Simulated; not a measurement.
Problem. All-electron atom: At69+ in [Ne] 3s2 3p4 (the NIST ground configuration). Method: Dirac Kohn-Sham, exchange-only PBE, spin-unpolarised, spherical densities, finite nucleus; open shells fill j = l - 1/2 first; Fermi nuclear charge, rms radius 5.5391 fm; computed with a radial shooting solver on a logarithmic mesh with Libxc functionals. Some entries of the table are withheld. Estimate them.

| orbital | occ. | eigenvalue (eV) | r(max) (bohr) | <r^2> (bohr^2) |
|---|---|---|---|---|
| 1s1/2 | 2 | (1) | 0.009300 | 0.0003252 |
| 2s1/2 | 2 | -23064.84 | 0.05431 | 0.004756 |
| 2p1/2 | 2 | -22476.74 | 0.03944 | 0.003318 |
| 2p3/2 | 4 | -19824.70 | 0.04738 | 0.004437 |
| 3s1/2 | 2 | (2) | 0.1471 | 0.02734 |
| 3p1/2 | 2 | -8970.920 | 0.1360 | 0.02429 |
| 3p3/2 | 2 | -8264.319 | 0.1500 | 0.02889 |

Solution. 
(1) 1s1/2 eigenvalue (eV): -101620.7
(2) 3s1/2 eigenvalue (eV): -9190.876

Time and hardware: the run behind this needed 0.05 s of wall time on one thread (processor not recorded).
